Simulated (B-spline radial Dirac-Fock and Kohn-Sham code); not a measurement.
**Auger decay of the 3d5/2 hole in Lr⁷⁺**

System: lawrencium as Lr⁷⁺, [Rn] 5f10.

The run's input, task.json:

```json
{"items": [{
  "Z": 103,
  "q": 7,
  "cfg": [[1, 0, 2], [2, 0, 2], [2, 1, 6], [3, 0, 2], [3, 1, 6], [3, 2, 10], [4, 0, 2], [4, 1, 6], [4, 2, 10], [4, 3, 14], [5, 0, 2], [5, 1, 6], [5, 2, 10], [5, 3, 10], [6, 0, 2], [6, 1, 6]],
  "A": 266,
  "rrms": 5.9465,
  "do": ["binding", "quiet", "decay"],
  "holes": ["K", "L1", "L2", "L3", "M1", "M2", "M3", "M4", "M5", "N1", "N2", "N3", "N4", "N5", "N6", "N7"]
}]}
```

Command: `python xray_run.py task.json out`

The computed values come from a B-spline atomic structure program: one-electron (LDA, Dirac) transition rates at Dirac-Fock energies. Kinetic energies are configuration averages from the vacuum level; the two-hole energies are estimated from single-hole states.

```csv
transition,kinetic energy (eV),width (meV),share (%)
M5-N1N5,1407.1,140,3.0
M5-N2N5,1617.6,139,3.0
M5-N1N7,1862.6,88.4,1.9
M5-N3N5,2071.1,190,4.1
M5-N2N7,2074.1,64.8,1.4
M5-N4N5,2397.4,278,5.9
M5-N5N5,2476.7,302,6.4
M5-N4N7,2854.7,173,3.7
M5-N5N6,2912.0,273,5.8
M5-N5N7,2936.3,443,9.5
M5-N5O2,3180.2,35.2,0.8
M5-N5O3,3301.2,49.4,1.1
M5-N6N7,3368.3,809,17.3
M5-N4O5,3378.7,40.1,0.9
M5-N7N7,3391.1,549,11.7
M5-N5O4,3438.1,60.7,1.3
M5-N5O5,3457.1,110,2.3
M5-N5O7,3616.4,45.1,1.0
M5-N6O5,3893.9,36.7,0.8
M5-N7O4,3896.8,34.3,0.7
M5-N7O5,3915.5,74.6,1.6
M5-N6O7,4053.6,62.7,1.3
M5-N7O6,4071.6,78.3,1.7
M5-N7O7,4075.1,96.9,2.1
```

The listed channels hold 89 % of the non-radiative rate. Summed by principal shells, of 4.69 eV in all: MNN 77.1 %, MNO 20.6 %, MOO 1.4 %, MNP 0.8 %.
